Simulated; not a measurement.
Two structures, one formula

The two ends of one reaction step of C2H10F2Si, closed shell (PBE0-D4/def2-TZVP).

A:

```
15
angstrom
Si -0.4450 0.3064 -1.1271
H 0.6764 -0.9691 2.8967
C -1.7992 -0.1977 0.0303
C 1.0315 -0.8089 -1.0823
H -0.9503 0.4993 -2.5100
H 1.0954 1.9468 0.7089
F 0.0633 1.7877 -0.6580
H 0.9407 -0.3015 2.6874
F 1.6204 1.7983 1.4647
H -2.6205 0.5221 0.0135
H -2.2001 -1.1735 -0.2580
H -1.4268 -0.2740 1.0548
H 0.7557 -1.8185 -1.3991
H 1.8167 -0.4486 -1.7507
H 1.4419 -0.8685 -0.0712
```

B:

Si1  (-0.647, -0.067, -0.033)
H2  (-0.144, 0.254, 1.358)
C3  (-2.080, -1.241, 0.187)
C4  (0.762, -0.775, -1.020)
H5  (-1.107, 1.229, -0.598)
H6  (2.341, 2.189, 0.306)
F7  (2.746, 2.030, -0.520)
H8  (0.743, 1.454, 1.612)
F9  (1.369, 2.150, 1.714)
H10  (-2.866, -0.795, 0.800)
H11  (-2.512, -1.496, -0.784)
H12  (-1.756, -2.168, 0.666)
H13  (0.426, -1.025, -2.030)
H14  (1.579, -0.054, -1.102)
H15  (1.146, -1.686, -0.556)
(Å)

Computed with an electronic-structure code (basis: def2-TZVPP); correlated methods freeze the cores. B3LYP uses VWN-RPA correlation.

(1) Which structure is lower at CCSD(T), and by how much? (To be estimated.)

No T1 diagnostic of these runs exceeds 0.010.

Answers

(1) By the calculation: A, by 112.2 kJ/mol (electronic energy, against the other). By their contacts, A is a complex of C₂H₇FSi (C[SiH](C)F) + HF + H₂ and B is a complex of C₂H₈Si (C[SiH2]C) + HF + HF.

All methods give the same order:

```csv
method,E(B) − E(A) (kJ/mol)
SPW92,88.6
PBE-D4,99.2
BLYP-D4,111.7
r2SCAN-D4,114.7
B97M-V,114.7
PBE0-D4,102.4
B3LYP-D4,113.2
r2SCAN0-D4,113.6
BHLYP-D4,118.2
CAM-B3LYP-D4,115.2
wB97X-V,114.2
wB97M-V,115.3
B2PLYP,114.3
PBE-QIDH,108.7
RPA on PBE,113.4
HF,126.3
MP2,115.9
CCSD,113.3
CCSD(T),112.2
```

For scale, one of the runs: CCSD(T)/def2-TZVPP, 306 basis functions, launched by `dft run in.yaml --threads 8 --pin off --events-out ev --progress --plain --max-ram 19148MiB`. The run took 6.7 min on 8 CPU threads of an Arm Neoverse N1 (shared host), with 11 GiB of host memory at its peak.
